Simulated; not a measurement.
Molecule: hydrogen fluoride with 2 CH3OH, C2H9FO2, net charge 0, singlet state. 
Structure (B3LYP-D3(BJ)/def2-TZVP minimum search):
SMILES: OC.OC.F
```xyz
14

F      0.9918    -1.6308    -0.4268
H      0.4530    -1.3170     0.3174
C      1.0924     2.0622    -1.0975
O      0.1473     0.9998    -0.9975
H      1.9457     1.9088    -0.4306
H      0.5787     2.9777    -0.8089
H      1.4546     2.1729    -2.1230
H      0.5852     0.1622    -1.2175
C     -1.8247    -0.8886     1.3485
O     -0.4731    -0.4433     1.2232
H     -2.4363    -0.1282     1.8388
H     -1.8140    -1.7846     1.9661
H     -2.2589    -1.1303     0.3749
H     -0.4338     0.3221     0.6117
```

Quantity: atomisation energy (electronic, to ground-state atoms), in kcal/mol. Valence correlation only, unless marked. UHF or UKS for open shells. No spin-orbit coupling. Non-relativistic unless marked X2C. The coupled-cluster limit lacks core correlation, which all-electron functionals hold. CBS marks a two-point X^-3 extrapolation of the correlation energy; Hartree-Fock from the larger set.

```tsv
level	program	atomisation energy (kcal/mol)
HF/cc-pVDZ	unnamed code	828.9
HF/cc-pVTZ	unnamed code	845.5
SVWN5/def2-TZVPD	unnamed code	1363.5
revPBE-D4/def2-TZVPD	unnamed code + dftd4	1171.8
PBE0/STO-3G	unnamed code	1292.4
PBE0-D3(BJ)/def2-TZVPD	unnamed code + dftd3	1176.4
PBE0-D4/def2-TZVP	unnamed code + dftd4	1174.9
```

Question: What does CCSD(T)/CBS(cc-pVTZ,cc-pVQZ) give?

Answer: 1187.2 kcal/mol, so PBE0-D4/def2-TZVP differs from it by -12.3 kcal/mol.
